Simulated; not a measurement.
Task: All-electron atom: Np III in [Rn] 5f5. Calculated with a radial shooting solver on a logarithmic mesh with Libxc functionals: scalar-relativistic Kohn-Sham, r2SCAN, spin-unpolarised, spherical densities, finite nucleus; meta-GGA in the generalised Kohn-Sham scheme; Fermi nuclear charge, rms radius 5.7436 fm. Some entries of the table are withheld. Estimate them.

orbital  occ.  eigenvalue (eV)  <1/r> (bohr^-1)  r(max) (bohr)
1s          2        -119167.4            125.0       0.007970
2s          2        -22419.91            29.49        0.04750
2p          6        -18566.70            24.49        0.04070
3s          2        -5703.424            10.87         0.1344
3p          6        -4632.724            9.467         0.1374
3d         10        -3714.373              (1)         0.1126
4s          2        -1478.880            4.742         0.2994
4p          6        -1128.014            4.168         0.3202
4d         10        -777.5404            3.762         0.3233
4f         14        -408.6113            3.416         0.2811
5s          2        -338.6931            2.135         0.6219
5p          6        -230.0410            1.843         0.6904
5d         10              (2)            1.532         0.7787
6s          2         -61.2349           0.9029          1.331
6p          6         -35.5855           0.7166          1.594
5f          5         -13.8877           0.9341          1.030

Result: 
(1) 3d <1/r> (bohr^-1): 8.763
(2) 5d eigenvalue (eV): -115.4743

Timing: the run behind this needed 0.21 s (wall time) on one thread (processor not recorded).
